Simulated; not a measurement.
Start from `[CH3][SbH][CH2]S` and change one atom or group to get `[CH3][SbH][CH2]O`.

PBE0-D4/def2-TZVP geometries, multiplicity 1. Each molecule was computed in one conformer, which needn't be the lowest.

Elements past krypton have def2 core potentials.

```json
{"property": "LUMO energy (PBE0/def2-TZVPP) / eV", "`[CH3][SbH][CH2]S`": "-0.55"}
{"property": "size of the dipole moment (ωB97M-V/def2-TZVPP) / D", "`[CH3][SbH][CH2]S`": "0.98"}
{"property": "size of the dipole moment (B3LYP/def2-TZVPP) / D", "`[CH3][SbH][CH2]S`": "0.97"}
{"property": "size of the dipole moment (PBE/def2-TZVPP) / D", "`[CH3][SbH][CH2]S`": "0.86"}
{"property": "HOMO energy (PBE0/def2-TZVPP) / eV", "`[CH3][SbH][CH2]S`": "-6.39"}
{"property": "HOMO–LUMO gap (PBE/def2-TZVPP) / eV", "`[CH3][SbH][CH2]S`": "3.97"}
```

**Question.** What does the change do to each property? (Best estimate.)

**Answer.** Computed: 
| property | `[CH3][SbH][CH2]O` | shift |
| --- | --- | --- |
| LUMO energy (PBE0/def2-TZVPP) / eV | -0.22 | 0.33 |
| size of the dipole moment (ωB97M-V/def2-TZVPP) / D | 1.48 | 0.50 |
| size of the dipole moment (B3LYP/def2-TZVPP) / D | 1.43 | 0.46 |
| size of the dipole moment (PBE/def2-TZVPP) / D | 1.44 | 0.58 |
| HOMO energy (PBE0/def2-TZVPP) / eV | -6.54 | -0.15 |
| HOMO–LUMO gap (PBE/def2-TZVPP) / eV | 4.46 | 0.49 |

With PBE0 the HOMO falls by 0.15 eV and the LUMO rises by 0.33 eV, so the gap widens by about 0.48 eV. PBE moves the HOMO by -0.11 eV and ωB97M-V by -0.19 eV. Dipoles are sizes alone; their direction can turn.

B3LYP here is the variant with VWN-RPA as its local correlation; programs differ in this.

Spin–orbit coupling is left out; it splits and shifts lone-pair levels of the heavy atoms by tenths of an eV.

Positive LUMOs are unbound, so they and the gaps depend on the basis.

Wall-clock times of runs on species here (11 atoms): PBE0-D4/def2-TZVPP single point (2 runs), 2.7 to 3.1 s each; wB97M-V/def2-TZVPP single point (2 runs), 11 to 12 s each; PBE0-D4/def2-TZVP relaxation (2 runs), 36 to 37 s each. They ran on 4 threads of Arm Neoverse V1 or Arm Neoverse V2. The hosts were shared, so the times are rough. The program was a development build.
